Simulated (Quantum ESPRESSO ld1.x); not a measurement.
The run below uses ld1.x (Quantum ESPRESSO 7.5).

```
 &input
    zed=95.0,
    iswitch=1,
    rel=2,
    dft='RXC-VWN',
    config='[Hg] 5f5 6p4 7s2',
    rel_dist='average',
    lsmall=.true.,
    prefix='ld1',
    max_out_wfc=37,
    file_charge='ld1.rho',
 /
```

Command: `OMP_NUM_THREADS=1 ld1.x < ld1.in > ld1.out`

Output (excerpt):

```
     Program LD1 v.7.5 starts

     --------------------------- All-electron run ----------------------------

     dirac relativistic calculation

     atomic number is 95.00
     dft =RXC-VWN   lsd =0 sic =0 latt =0  beta=0.20 tr2=1.0E-14
     Exchange-correlation= RXC-VWN
                           (   3   2   0   0   0   0   0)
     mesh =2145 r(mesh) =  99.29777 a.u. xmin = -8.00 dx = 0.00800
     1 Ry =  13.60569312 eV, c = 137.03599908

     n l j   nl                  e(Ry)          e(Ha)          e(eV)
     Spin orbit split results
     1 0 0.5 1S 1( 2.00)     -9142.1601     -4571.0800   -124385.4244
     2 0 0.5 2S 1( 2.00)     -1733.1082      -866.5541    -23580.1387
     2 1 0.5 2P 1( 2.00)     -1672.8855      -836.4428    -22760.7672
     2 1 1.5 2P 1( 4.00)     -1347.6130      -673.8065    -18335.2092
     3 0 0.5 3S 1( 2.00)      -445.3010      -222.6505     -6058.6285
     3 1 0.5 3P 1( 2.00)      -418.0159      -209.0079     -5687.3960
     3 1 1.5 3P 1( 4.00)      -342.3159      -171.1579     -4657.4444
     4 0 0.5 4S 1( 2.00)      -118.4859       -59.2429     -1612.0826
     4 1 0.5 4P 1( 2.00)      -106.0849       -53.0424     -1443.3581
     4 1 1.5 4P 1( 4.00)       -85.9891       -42.9945     -1169.9409
     3 2 1.5 3D 1( 4.00)      -299.8968      -149.9484     -4080.3041
     3 2 2.5 3D 1( 6.00)      -284.7311      -142.3655     -3873.9634
     5 0 0.5 5S 1( 2.00)       -29.7459       -14.8730      -404.7142
     5 1 0.5 5P 1( 2.00)       -24.7978       -12.3989      -337.3908
     5 1 1.5 5P 1( 4.00)       -19.8000        -9.9000      -269.3924
     4 2 1.5 4D 1( 4.00)       -66.4505       -33.2252      -904.1050
     4 2 2.5 4D 1( 6.00)       -62.7746       -31.3873      -854.0920
     6 0 0.5 6S 1( 2.00)        -7.3642        -3.6821      -100.1952
     5 2 1.5 5D 1( 4.00)       -12.5664        -6.2832      -170.9739
     5 2 2.5 5D 1( 6.00)       -11.8112        -5.9056      -160.6992
     4 3 2.5 4F 1( 6.00)       -36.9255       -18.4627      -502.3964
     4 3 3.5 4F 1( 8.00)       -35.9361       -17.9681      -488.9361
     5 3 2.5 5F 1( 2.14)        -3.9990        -1.9995       -54.4087
     5 3 3.5 5F 1( 2.86)        -3.8916        -1.9458       -52.9480
     6 1 0.5 6P 1( 1.33)        -5.8172        -2.9086       -79.1468
     6 1 1.5 6P 1( 2.67)        -4.8595        -2.4298       -66.1169
     7 0 0.5 7S 1( 2.00)        -2.6315        -1.3158       -35.8039
     Averaged results
     1 0     1S 1( 2.00)     -9142.1601     -4571.0800   -124385.4244
     2 0     2S 1( 2.00)     -1733.1082      -866.5541    -23580.1387
     2 1     2P 1( 6.00)     -1456.0372      -728.0186    -19810.3952
     3 0     3S 1( 2.00)      -445.3010      -222.6505     -6058.6285
     3 1     3P 1( 6.00)      -367.5492      -183.7746     -5000.7616
     4 0     4S 1( 2.00)      -118.4859       -59.2429     -1612.0826
     4 1     4P 1( 6.00)       -92.6877       -46.3438     -1261.0800
     3 2     3D 1(10.00)      -290.7974      -145.3987     -3956.4997
     5 0     5S 1( 2.00)       -29.7459       -14.8730      -404.7142
     5 1     5P 1( 6.00)       -21.4659       -10.7330      -292.0586
     4 2     4D 1(10.00)       -64.2450       -32.1225      -874.0972
     6 0     6S 1( 2.00)        -7.3642        -3.6821      -100.1952
     5 2     5D 1(10.00)       -12.1132        -6.0566      -164.8091
     4 3     4F 1(14.00)       -36.3601       -18.1801      -494.7048
     5 3     5F 1( 5.00)        -3.9376        -1.9688       -53.5740
     6 1     6P 1( 4.00)        -5.1787        -2.5894       -70.4602
     7 0     7S 1( 2.00)        -2.6315        -1.3158       -35.8039

     final scf error:  4.5E-15 reached in  33 iterations

     Etot =  -60848.141085 Ry,  -30424.070542 Ha, -827881.134707 eV

     Ekin =   75730.894951 Ry,   37865.447475 Ha, 1030371.316627 eV
     Encl = -158004.153662 Ry,  -79002.076831 Ha,-2149756.026890 eV
     Eh   =   22252.811223 Ry,   11126.405611 Ha,  302764.920620 eV
     Exc  =    -827.693596 Ry,    -413.846798 Ha,  -11261.345063 eV
```

Run on one thread of a shared host, so times are rough (Intel(R) Xeon(R) Processor @ 2.60GHz): 0.84 s of CPU time, 0.86 s wall, 33 iterations on 2145 mesh points.
